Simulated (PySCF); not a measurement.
Al(F)(I)(NMe2) (C2H6AlFIN), SMILES C[N](C)[Al]([F])[I].

Coordinates come from a PBE0-D3(BJ)/def2-SVP optimisation. The def2 effective core potentials stand for the cores of I; spin–orbit coupling is left out. Other conformers were not sampled.

Two levels are set side by side: TDA-PBE/def2-SVPD (PySCF) and TDA-B3LYP/def2-SVPD (PySCF). Vertical, same geometry. The lowest singlet is HOMO→LUMO 100 % with PBE and HOMO→LUMO 99 % with the other functional; states are paired by order. Differences are taken from unrounded values.

```
quantity                               TDA-PBE
-------------------------------------  -------
lowest singlet excitation (eV)            3.87
lowest triplet excitation (TDA) (eV)      3.59
first bright state (f over 0.05) (eV)     5.03
its oscillator strength                   0.12
```

These are the TDA-PBE values. What does TDA-B3LYP give? (Estimate from the structure and the level; the computed values follow.)


```
quantity                               TDA-B3LYP  TDA-PBE minus TDA-B3LYP
-------------------------------------  ---------  -----------------------
lowest singlet excitation (eV)              4.41                    -0.54
lowest triplet excitation (TDA) (eV)        4.13                    -0.54
first bright state (f over 0.05) (eV)       5.54                    -0.52
its oscillator strength                     0.18                    -0.06
```

Functionals without exact exchange tend to place singlet excitations lower, as here. Differences between two approximate levels are no errors against the true value.

Rough cost on one machine, each run with all the roots and properties that it gave: TDA-B3LYP against TDA-PBE within a factor of 2.
